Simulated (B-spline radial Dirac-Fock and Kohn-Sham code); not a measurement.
X-ray lines that fill the 1s vacancy in No²⁺

System: the No²⁺ ion, [Rn] 5f14, inside a Watson sphere of charge -2 and radius 2.4 Å (a model of the Madelung potential; inside it an electron's potential energy is raised by 12.0 eV).

Model: independent-particle radiative and Coulomb Auger rates from relativistic LDA hole-state orbitals, with Dirac-Fock energies. Program: a radial B-spline solver.

```
 line  multipole  energy (eV)  width (meV)  share (%)
 K-L1         M1     119969.2          351      0.257
  Kα2         E1     120944.0        41900       30.6
  Kα1         E1     127349.7        63500       46.4
 K-M1         M1     141516.1          114     0.0831
  Kβ3         E1     141961.5         7340       5.37
  Kβ1         E1     143488.3        14900       10.9
Kβ5''         E2     144169.7          325      0.238
 Kβ5'         E2     144455.3          347      0.253
 K-N1         M1     147097.1         34.5     0.0252
Kβ2''         E1     147305.2         1880       1.38
 Kβ2'         E1     147726.6         4060       2.97
 K-N4         E2     148051.5          103     0.0754
 K-N5         E2     148125.5          111     0.0810
 K-O2         E1     148794.5          500      0.365
 K-O3         E1     148903.2         1070      0.781
 K-O4         E2     149033.1         24.5     0.0179
 K-O5         E2     149049.3         26.0     0.0190
 K-P2         E1     149160.5         84.6     0.0619
 K-P3         E1     149178.1          156      0.114
```

The listed lines hold 100.0 % of the radiative rate. The radiative width is 137 eV in the length form and 140 eV in the velocity form; the two differ because the transition energies are not eigenvalue differences of the potential that gave the orbitals. Kα2/Kα1 is 0.660 and Kβ/Kα is 0.295.

Values without a named source are computed, but for edge energies of neutral atoms, which are taken from tables.
